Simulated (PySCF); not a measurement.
The PySCF input:
```python
from pyscf import gto, scf, mp

mol = gto.Mole()
mol.atom = '''
    O     1.41277745   -0.15274416   -0.32845099
    S     0.17532783   -0.00614867    0.32891486
    F    -0.66462846    1.26381023   -0.18763295
    F    -0.90286763   -1.11710668   -0.10514814
'''
mol.basis = 'sto-3g'
mol.charge = 1
mol.spin = 3
mol.verbose = 5
mol.build()

mf = scf.UHF(mol)
mf.kernel()

pt = mp.MP2(mf)
pt.kernel()
print('E(MP2) = %.10f' % pt.e_tot)
```

Predict the MP2 correlation energy from MP2/STO-3G run with PySCF.

-0.0848 Eh

What number of basis functions does MP2/STO-3G give?

24

Estimate the SCF-reference <S^2> that MP2/STO-3G returns for this input.

3.824

What is the computed SCF-reference Mulliken (on the basis functions themselves) charges in atom order (MP2/STO-3G)?

O1 -0.04, S2 1.04, F3 0.00, F4 0.00

Give the total energy at the level MP2/STO-3G.

-1324.936658 Ry

Estimate the SCF-reference HOMO energy that MP2/STO-3G returns for this input.

-12.57 eV

These values belong to the state on which the SCF converged, which isn't shown to be the lowest.
